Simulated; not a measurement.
All-electron atom: U3+ in [Rn] 5f3. Calculated with a radial shooting solver on a logarithmic mesh with Libxc functionals: Dirac Kohn-Sham, exchange-only PBE, spin-unpolarised, spherical densities, point nucleus; open shells fill j = l - 1/2 first.

Unscreened Slater integrals over Kohn-Sham orbitals (cm^-1). Large and small components are both included. Empty in this configuration: 5f7/2.

integral,value
"F0(5f5/2,5f5/2)",141490
"F2(5f5/2,5f5/2)",69429
"F4(5f5/2,5f5/2)",44866
"F0(5f5/2,6p3/2)",117600
"F2(5f5/2,6p3/2)",53588
"G2(5f5/2,6p3/2)",37525
"G4(5f5/2,6p3/2)",27394
"F0(5f5/2,6p1/2)",127970
"G2(5f5/2,6p1/2)",47912
"F0(5f5/2,6s1/2)",136480
"G3(5f5/2,6s1/2)",45622
"F0(5f5/2,5f7/2)",139700
"F2(5f5/2,5f7/2)",68462
"F4(5f5/2,5f7/2)",44208
"G2(5f5/2,5f7/2)",68394
"G4(5f5/2,5f7/2)",44173
"G6(5f5/2,5f7/2)",32235
"F0(6p3/2,6p3/2)",106260
"F2(6p3/2,6p3/2)",58279
"F0(6p3/2,6p1/2)",112480
"G2(6p3/2,6p1/2)",58288
"F0(6p3/2,6s1/2)",117080
"G1(6p3/2,6s1/2)",69527
"F0(6p3/2,5f7/2)",116670
"F2(6p3/2,5f7/2)",53794
"G2(6p3/2,5f7/2)",38554
"G4(6p3/2,5f7/2)",28006
"F0(6p1/2,6p1/2)",120530
"F0(6p1/2,6s1/2)",126650
"G1(6p1/2,6s1/2)",86962
"F0(6p1/2,5f7/2)",126760
"G4(6p1/2,5f7/2)",34672
"F0(6s1/2,6s1/2)",134130
"F0(6s1/2,5f7/2)",135000
"G3(6s1/2,5f7/2)",45829
"F0(5f7/2,5f7/2)",137970
"F2(5f7/2,5f7/2)",67573
"F4(5f7/2,5f7/2)",43612
"F6(5f7/2,5f7/2)",31815

Time and hardware: the run behind this needed 0.19 s of wall time on one thread of Arm Neoverse V2. The host was shared, so the time is rough.
